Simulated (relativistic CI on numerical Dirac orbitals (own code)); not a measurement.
**Es⁷³⁺: sensitivity of the levels to the model**

Base calculation: Dirac-Coulomb-Breit CI, orbitals from a KLI potential per configuration, model QED (radiative potential, 1s self-energy scaled to tabulated hydrogen-like ionisation energies), unscaled Slater integrals.

Configurations in the expansion (outside the closed core [Ne]): 3s2 3p6 3d8, 3s2 3p5 3d9, 3s2 3p4 3d10, 3s 3p6 3d9, 3p6 3d10, 3s 3p5 3d10, 3s2 3p6 3d7 4s, 3s2 3p6 3d7 4p, 3s2 3p4 3d9 4s, 3s2 3p6 3d7 4d, 3s2 3p5 3d8 4s, 3s2 3p6 3d7 4f, 3s2 3p4 3d9 4p, 3s2 3p4 3d9 4d, 3s2 3p5 3d8 4p, 3s2 3p6 3d6 4s2, 3s 3p5 3d9 4s, 3s2 3p6 3d6 4s 4p, 3s2 3p5 3d8 4d, 3s 3p5 3d9 4p, 3s2 3p5 3d8 4f, 3s2 3p6 3d7 5s, 3s2 3p6 3d6 4s 4d, 3s 3p6 3d8 4s, 3s2 3p6 3d6 4p2, 3s2 3p5 3d7 4s2, 3s 3p5 3d9 4d, 3s2 3p6 3d7 5p, 3s2 3p6 3d6 4p 4d, 3p6 3d9 4s, 3s2 3p6 3d7 5d, 3s2 3p5 3d7 4s 4p, 3s 3p6 3d8 4p, 3s2 3p6 3d7 5f, 3s2 3p6 3d7 5g, 3p6 3d9 4p. Levels of other configurations are missing.

Variants: (1) QED terms removed. Shifts of the energy above 3s2 3p6 3d8 3F_4, in eV, for the lowest level and the first level of each name with at least 55 % of one term (blank where a level changes its place among those of its configuration and J or its character, or is not in the variant):

```
            Level     Base   Δ(1)
 3s2 3p6 3d8 3F_4     0.00   0.00
 3s2 3p6 3d8 1S_0    45.31  +0.01
 3s2 3p6 3d8 3F_3   267.22  -0.60
 3s2 3p6 3d8 1G_4   287.30  -0.60
 3s2 3p6 3d8 3P_1   290.32  -0.60
 3s2 3p6 3d8 3F_2   544.90  -1.20
 3s2 3p6 3d8 3P_0   581.44  -1.19
3s2 3p5 3d9 3F°_4   808.26  +2.61
3s2 3p5 3d9 3D°_3   846.49  +2.61
3s2 3p5 3d9 1P°_1   863.02  +2.62
3s2 3p5 3d9 3P°_0  1109.63  +2.01
3s2 3p4 3d10 3P_2  1662.85  +5.07
3s2 3p4 3d10 1S_0  1693.94  +5.06
3s2 3p5 3d9 3F°_2  2461.61  +1.95
```

At this charge energies of transitions that change n are usually good to better than 1 %, and those within a shell (Δn = 0) to a few per cent.

Ionisation energy from the two ground configurations alone: base 9326.84 eV. The NIST ASD value (theoretical) is 9330 eV.

LS names give the leading component of a level, which can be under half, so a name can repeat, a term be missing and a line seem to break the LS rules.

Of two timed runs behind this, the shorter needed 9.4 s of wall time and the longer 13 s, on one thread (processor not recorded).
